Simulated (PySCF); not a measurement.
BClF₂H₂O, neutral, multiplicity 1. Atoms are numbered in the order given.

```xyz
7

B      0.2761     0.2178     0.0000
F      0.8043     0.7047     1.1453
F      0.8043     0.7047    -1.1453
Cl    -0.1870    -1.5229     0.0000
O     -1.2716     1.0957     0.0000
H     -1.2527     1.6751    -0.7803
H     -1.2527     1.6751     0.7803
```

Geometry optimised at B3LYP-D3(BJ)/def2-SVP.

All values below come from B3LYP-D3(BJ)/def2-SVP (PySCF).

Frequencies are harmonic and unscaled.

```
mode  ν (cm⁻¹)  IR (km/mol)  Raman (Å⁴/amu)  depolarisation  moving atoms (share of kinetic energy)
----  --------  -----------  --------------  --------------  --------------------------------------
1           88         62.9             1.6            0.75                                  H 94 %
2          232         16.7             0.6            0.74         O 46 %, Cl 22 %, F 20 %, H 10 %
3          271          3.7             0.2            0.75                  F 62 %, O 19 %, H 12 %
4          298         44.2             0.6            0.13           O 62 %, B 14 %, F 14 %, H 9 %
5          350          0.8             1.0            0.75         F 59 %, B 14 %, Cl 13 %, H 11 %
6          403         17.4             2.1            0.51                         F 52 %, Cl 43 %
7          547        153.3             1.6            0.38                          B 51 %, F 44 %
8          585        314.9             1.3            0.39         H 65 %, Cl 11 %, O 10 %, B 10 %
9          729         71.5             2.5            0.06          F 43 %, B 28 %, H 12 %, O 11 %
10         735          0.6             2.6            0.75                  H 76 %, O 12 %, F 12 %
11        1144        468.2             0.7            0.71                          B 72 %, F 24 %
12        1321        293.7             0.2            0.75                          B 74 %, F 23 %
13        1593         76.2             7.1            0.59                                  H 93 %
14        3736         74.7            73.9            0.10                                  H 96 %
15        3832        168.2            30.1            0.75                                  H 93 %
```
